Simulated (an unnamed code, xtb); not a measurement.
CH3BF2: 3 structures ranked

3 gas-phase structures of CH3BF2, found in a search over its isomers (lower ones may exist). Each was relaxed with GFN2-xTB; where two conformers were screened, the lower at r2SCAN-D4/def2-SVP is listed:

A. `FBCF`, a singlet
B. `CB(F)F`, a singlet
C. `BC(F)F`, a singlet

Problem. Make a reasoned guess at their ranking by r2SCAN-D4/def2-SVP single-point energy.

Solution. Calculated order at r2SCAN-D4/def2-SVP: B (0.0), A (281.0), C (496.4) kJ/mol.

Energies above the lowest of each column, in kJ/mol; the last columns are at B3LYP/6-31G* geometries and were run for some of them only (a dash: not run or not comparable):

| structure | GFN2-xTB | HF/STO-3G | r2SCAN-D4/def2-SVP | B3LYP/6-31G* | CCSD(T)/def2-TZVP |
| --- | --- | --- | --- | --- | --- |
| B | 0.0 | 0.0 | 0.0 | 0.0 | 0.0 |
| A | 169.9 | 240.6 | 281.0 | 268.5 | 273.3 |
| C | 316.1 | 446.8 | 496.4 | – | – |

Every level run on B puts it lowest or level with the lowest. Some further structures that were screened fall inside this span and aren't listed. Flexible structures stand in one conformer each, not always the lowest. Frequencies (B3LYP/6-31G*) were run for A, B alone.

Programs: unnamed code, xtb 6.7.1 (Pople sets with spherical d functions).

Wall times with 7 atoms in the input: unnamed code (12 runs), 0.45 s to 2.4 min each. They ran on one thread of AMD EPYC (Zen 3). Each time covers all that its run computed. The hosts were shared with other jobs. The unnamed code was a development build.
